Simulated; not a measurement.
Species: adamantane-like cage (HSi)3(vinylSi)O6 (charge 0, multiplicity 1).

Computed with B3LYP-D3(BJ)/def2-SVP run with an electronic-structure code. No frequencies were computed at this level.

Input:
```yaml
crystal:
  periodic: [false, false, false]
  atoms:
    - { symbol: Si, position_ang: [0.471007, 0.502278, 0.240682] }
    - { symbol: Si, position_ang: [0.545335, -1.611845, -1.563326] }
    - { symbol: Si, position_ang: [-1.417334, 0.331857, -1.792772] }
    - { symbol: Si, position_ang: [-1.48693, -1.465674, 0.316384] }
    - { symbol: O, position_ang: [1.373858, -0.554556, -0.634544] }
    - { symbol: O, position_ang: [-0.478747, 1.279828, -0.851391] }
    - { symbol: O, position_ang: [-0.545101, -0.417655, 1.142352] }
    - { symbol: O, position_ang: [-2.318488, -0.571134, -0.769928] }
    - { symbol: O, position_ang: [-0.468564, -2.402875, -0.553679] }
    - { symbol: O, position_ang: [-0.402472, -0.70827, -2.541858] }
    - { symbol: H, position_ang: [1.40303, -2.494767, -2.287104] }
    - { symbol: H, position_ang: [-2.212237, 1.083641, -2.710388] }
    - { symbol: H, position_ang: [-2.339362, -2.224921, 1.174558] }
    - { symbol: C, position_ang: [1.497953, 1.660262, 1.257705] }
    - { symbol: C, position_ang: [1.419994, 1.745374, 2.573776] }
    - { symbol: H, position_ang: [2.191674, 2.291056, 0.72469] }
    - { symbol: H, position_ang: [0.736936, 1.128221, 3.13104] }
    - { symbol: H, position_ang: [2.02965, 2.42908, 3.143602] }
basis:
  gaussian: { orbitals: def2-svp }
hamiltonian:
  xc: b3lyp
  dispersion: d3bj
relax:
  max_steps: 150
```

Output:

```
Functional definition: B3LYP
2153 factors; integrals over basis functions are off by at most 3.3e-4 eV
mean field evaluation 1: about -45934.7952 eV, gradient 1.2e2 eV
mean field evaluation 2: about -45910.7686 eV, gradient 1.6e2 eV
mean field evaluation 4: about -45958.6551 eV, gradient 4.7e0 eV
mean field evaluation 8: about -45958.7185 eV, gradient 4.5e-2 eV
mean field evaluation 16: about -45958.7185 eV, gradient 2.0e-5 eV
mean field -45958.71846861 eV, -1688.9517517831 hartree, gradient 2.0e-5 eV, S^2 0.000000; 0 other end points of the search recorded, 0 dependent functions left out
reference -45958.71880959 eV, -1688.9517643138 hartree; 61, 61 occupied and 153, 153 virtual orbitals, 2153 factors
relax step   1: F+E_penalty+E_count = -45960.10656769 eV  Δ(F+E_penalty+E_count) = +0.000e0 eV  max|allowed force component| = 1.718e0 eV/Å  Δτ_max = 0.0000 Å  (27 SCF iters, accepted)
these checks for a lower state are left out or cut short: starts, cluster_reference, orbital_swaps, neighbouring_geometries, increment
2153 factors; integrals over basis functions are off by at most 3.3e-4 eV
mean field -45959.09521647 eV, -1688.9655970117 hartree, gradient 9.5e-6 eV, S^2 0.000000; 0 other end points of the search recorded, 0 dependent functions left out
reference -45959.09556076 eV, -1688.9656096642 hartree; 61, 61 occupied and 153, 153 virtual orbitals, 2153 factors
relax step   2: F+E_penalty+E_count = -45960.46715958 eV  Δ(F+E_penalty+E_count) = -3.606e-1 eV  max|allowed force component| = 8.559e-1 eV/Å  Δτ_max = 0.0572 Å  (30 SCF iters, accepted)
these checks for a lower state are left out or cut short: starts, cluster_reference, orbital_swaps, neighbouring_geometries, increment
2153 factors; integrals over basis functions are off by at most 3.4e-4 eV
mean field -45959.21875769 eV, -1688.9701370678 hartree, gradient 9.7e-6 eV, S^2 0.000000; 0 other end points of the search recorded, 0 dependent functions left out
reference -45959.21910328 eV, -1688.9701497678 hartree; 61, 61 occupied and 153, 153 virtual orbitals, 2153 factors
relax step   3: F+E_penalty+E_count = -45960.57677327 eV  Δ(F+E_penalty+E_count) = -1.096e-1 eV  max|allowed force component| = 1.169e-1 eV/Å  Δτ_max = 0.0443 Å  (30 SCF iters, accepted)
these checks for a lower state are left out or cut short: starts, cluster_reference, orbital_swaps, neighbouring_geometries, increment
2153 factors; integrals over basis functions are off by at most 3.4e-4 eV
mean field evaluation 32: about -45959.2062 eV, gradient 1.5e-3 eV
mean field -45959.22020604 eV, -1688.9701902937 hartree, gradient 9.9e-6 eV, S^2 0.000000; 0 other end points of the search recorded, 0 dependent functions left out
reference -45959.22055141 eV, -1688.9702029856 hartree; 61, 61 occupied and 153, 153 virtual orbitals, 2153 factors
relax step   4: F+E_penalty+E_count = -45960.57790497 eV  Δ(F+E_penalty+E_count) = -1.132e-3 eV  max|allowed force component| = 6.960e-2 eV/Å  Δτ_max = 0.0142 Å  (32 SCF iters, accepted)
these checks for a lower state are left out or cut short: starts, cluster_reference, orbital_swaps, neighbouring_geometries, increment
2153 factors; integrals over basis functions are off by at most 3.4e-4 eV
mean field -45959.22022503 eV, -1688.9701909917 hartree, gradient 2.4e-5 eV, S^2 0.000000; 0 other end points of the search recorded, 0 dependent functions left out
reference -45959.22057037 eV, -1688.9702036826 hartree; 61, 61 occupied and 153, 153 virtual orbitals, 2153 factors
relax step   5: F+E_penalty+E_count = -45960.57791674 eV  Δ(F+E_penalty+E_count) = -1.177e-5 eV  max|allowed force component| = 7.384e-2 eV/Å  Δτ_max = 0.0020 Å  (21 SCF iters, accepted)
these checks for a lower state are left out or cut short: starts, cluster_reference, orbital_swaps, neighbouring_geometries, increment
2153 factors; integrals over basis functions are off by at most 3.4e-4 eV
mean field -45959.22006410 eV, -1688.9701850775 hartree, gradient 9.7e-6 eV, S^2 0.000000; 0 other end points of the search recorded, 0 dependent functions left out
reference -45959.22040919 eV, -1688.9701977594 hartree; 61, 61 occupied and 153, 153 virtual orbitals, 2153 factors
relax step   6: F+E_penalty+E_count = -45960.57778210 eV  Δ(F+E_penalty+E_count) = +1.346e-4 eV  max|allowed force component| = 6.916e-2 eV/Å  Δτ_max = 0.0181 Å  (31 SCF iters, rejected (line search))
these checks for a lower state are left out or cut short: starts, cluster_reference, orbital_swaps, neighbouring_geometries, increment
2153 factors; integrals over basis functions are off by at most 3.4e-4 eV
mean field -45959.22048389 eV, -1688.9702005046 hartree, gradient 2.0e-5 eV, S^2 0.000000; 0 other end points of the search recorded, 0 dependent functions left out
reference -45959.22082911 eV, -1688.9702131909 hartree; 61, 61 occupied and 153, 153 virtual orbitals, 2153 factors
relax step   7: F+E_penalty+E_count = -45960.57849241 eV  Δ(F+E_penalty+E_count) = -5.757e-4 eV  max|allowed force component| = 5.957e-3 eV/Å  Δτ_max = 0.0087 Å  (24 SCF iters, accepted)
2153 factors; integrals over basis functions are off by at most 3.4e-4 eV
mean field evaluation 64: about -45959.2205 eV, gradient 5.2e-2 eV
mean field -45959.22048389 eV, -1688.9702005046 hartree, gradient 2.0e-5 eV, S^2 0.000000; 1 other end points of the search recorded, 0 dependent functions left out
reference -45959.22082911 eV, -1688.9702131909 hartree; 61, 61 occupied and 153, 153 virtual orbitals, 2153 factors
Total energy: -45960.57883762 eV, -1689.0201190834 hartree
Atom 0 at     0.519534     0.552945     0.241137 Å, force    -0.000013    -0.000096    -0.003177 eV/Å
Atom 1 at     0.570349    -1.650688    -1.597177 Å, force    -0.000560     0.002893     0.002810 eV/Å
Atom 2 at    -1.451896     0.351175    -1.835155 Å, force     0.002332    -0.000601     0.003064 eV/Å
Atom 3 at    -1.502242    -1.474639     0.364408 Å, force     0.003695     0.003258    -0.001115 eV/Å
Atom 4 at     1.413751    -0.546065    -0.664992 Å, force    -0.005922    -0.000510    -0.001720 eV/Å
Atom 5 at    -0.467741     1.316342    -0.886319 Å, force     0.000523    -0.005957    -0.000934 eV/Å
Atom 6 at    -0.519483    -0.385787     1.172424 Å, force    -0.000782    -0.000910    -0.002020 eV/Å
Atom 7 at    -2.353666    -0.565452    -0.757700 Å, force     0.003030    -0.000241     0.000117 eV/Å
Atom 8 at    -0.464191    -2.435759    -0.535267 Å, force    -0.000531     0.002971    -0.000309 eV/Å
Atom 9 at    -0.422755    -0.735626    -2.591502 Å, force    -0.000494    -0.000056     0.001496 eV/Å
Atom 10 at     1.438488    -2.568067    -2.338134 Å, force    -0.000188    -0.000772    -0.000021 eV/Å
Atom 11 at    -2.278080     1.111048    -2.775518 Å, force    -0.000701    -0.000175    -0.000089 eV/Å
Atom 12 at    -2.369285    -2.244167     1.259121 Å, force     0.000683     0.000914     0.001696 eV/Å
Atom 13 at     1.527462     1.691869     1.258964 Å, force     0.003342     0.003370    -0.002099 eV/Å
Atom 14 at     1.407173     1.732429     2.593043 Å, force    -0.004219    -0.005514     0.001111 eV/Å
Atom 15 at     2.245242     2.354578     0.761026 Å, force     0.000575     0.001475     0.001547 eV/Å
Atom 16 at     0.700675     1.084464     3.122398 Å, force     0.001301     0.001768    -0.001078 eV/Å
Atom 17 at     2.006866     2.411302     3.209042 Å, force    -0.002072    -0.001816     0.000722 eV/Å
Dipole moment:     0.115340     0.140152     0.197958 e Å
```

Cost: around 4 core-minutes (rough).
